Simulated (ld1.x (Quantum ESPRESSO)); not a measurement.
**revPBE ultrasoft dataset for lawrencium (Lr), scalar-relativistic all-electron reference.**

- Element: Lr (Z = 103)
- Generator: ld1.x (Quantum ESPRESSO) 7.5
- Type: ultrasoft
- Functional: revPBE
- Relativity: scalar-relativistic
- Frozen core: [Xe] 4f14 5d10 5f14
- Valence charge: 11
- Reference configuration: 6s2 6p6 6d2 7s1 7p0
- Partial waves: 6s (bound): rcut 0.50, rcutus 0.60 bohr; 7s (bound): rcut 0.50, rcutus 0.60 bohr; 6p (bound): rcut 2.25, rcutus 2.50 bohr; 7p (bound, empty): rcut 2.25, rcutus 2.50 bohr; 6d (bound): rcut 2.10, rcutus 2.30 bohr; 6d channel at 0.5 Ry: rcut 2.10, rcutus 2.30 bohr
- Local potential: all-electron potential smoothed inside 2.25 bohr (lloc = -1)
- Core correction: a·sin(br)/r model core, default radius (core density twice the valence density)
- Augmentation charge: PSQ, inside the norm-conserving radii

All-electron outer shells of the reference configuration (revPBE, scalar-relativistic, ld1.x):

```
shell  level (eV)  outermost node (bohr)  outermost maximum (bohr)
   5d     -157.70                   0.36                      0.64
   6s      -70.66                   0.62                      1.07
   6p      -29.49                   0.72                      1.32
   5f      -11.39                   0.35                      0.76
   7s       -5.13                   1.40                      2.94
   6d       -1.22                   0.86                      2.15
   7p       -1.19                   1.87                      4.67
```

Does this generation succeed?

No. ld1.x (Quantum ESPRESSO) 7.5 stopped with "chargeps: negative rho": the pseudo-density turned negative during the self-consistent test, most likely because a state had been found with a wrong node count and its wave set to zero before. The 6s radius of 0.60 bohr lies inside the outermost node of the all-electron wave at 0.62 bohr. Before that it printed "Warning: n=1, l=0 expected 0 nodes, found 1".

The run behind this lasted 0.91 s of wall time on one thread (processor not recorded).
